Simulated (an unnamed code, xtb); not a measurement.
One start relaxed at several levels (xtb for GFN2-xTB, else the unnamed code in def2-TZVP; the unnamed code runs unrestricted): [Si(OH)4]+ (intended: bonds 4 H–O, 4 O–Si), positions of Si2 and O3 exchanged.

```xyz
9

O     -1.4316     0.1712    -0.7490
Si    -0.3035     0.0320     1.5957
O      0.0000     0.0000     0.0000
O      0.6532    -1.3799    -0.5557
O      1.0818     1.1767    -0.2911
H     -2.0455     0.8170    -0.4124
H      0.4291     0.1391     2.1950
H      0.0909    -2.1430    -0.6487
H      1.5255     1.1868    -1.1339
```
Charge +1, spin multiplicity 2.

Bonds are judged by distance (1.2 times the sum of covalent radii, 1.32 for bridging hydrogen, 1.5 where pieces are held stiffly; atoms across a flat four-ring of two O, N, S or halogen bridges, and doubly bridged s-block atoms, are not joined).

The multiplicity alone is fixed; the levels may sit in different spatial states.

```
level     first stationary point  lowering from it (kcal/mol)                                                                    final structure  point group   O–O bonds (Å)  O–Si bonds (Å)   O–H bonds (Å)  lowest mode (cm⁻¹)  rough cost (core-s, shared machine)
--------  ----------------------  ---------------------------  ---------------------------------------------------------------------------------  -----------  --------------  --------------  --------------  ------------------  -----------------------------------
GFN2-xTB                 minimum                          0.0            complex of H2O3 + H2OSi (closest contact Si···O 2.4 Å, total charge +1)           C1           1.390           1.561  0.965 to 0.977                  24                                    -
PBE                      minimum                          0.0  lost O–Si, Si–O, O–H; formed O–O, Si–H, O–O (bonds: 3 H–O, 1 H–Si, 2 O–O, 2 O–Si)           C1  1.455 to 1.459  1.609 to 1.946  0.974 to 0.991                  52                                  500
PBE0                     minimum                          0.0                                                                                  ?            ?               ?               ?               ?                  24                                 1000
```

Task: Estimate the withheld PBE0 entries.

Result: 
- PBE0, final structure: lost O–Si, O–H; formed O–O, Si–H (bonds: 3 H–O, 1 H–Si, 1 O–O, 3 O–Si)
- PBE0, point group: Cs
- PBE0, O–O bonds (Å): 1.296
- PBE0, O–Si bonds (Å): 1.585 to 1.905
- PBE0, O–H bonds (Å): 0.960 to 0.985

GFN2-xTB: Another start of this set ends 142.5 kcal/mol lower at this level (the intended structure, bonds 4 H–O, 4 O–Si; D2).
GFN2-xTB: Which piece holds the charge and spin is not read from the run.
GFN2-xTB: This xTB method has no spin polarisation; the multiplicity only sets the occupations.
PBE: Another start of this set ends 182.0 kcal/mol lower at this level (the intended structure, bonds 4 H–O, 4 O–Si; C2).
PBE, PBE0: At the end point <S²> = 0.75.
PBE0: Another start of this set ends 79.3 kcal/mol lower at this level (the intended structure, bonds 4 H–O, 4 O–Si; C2).
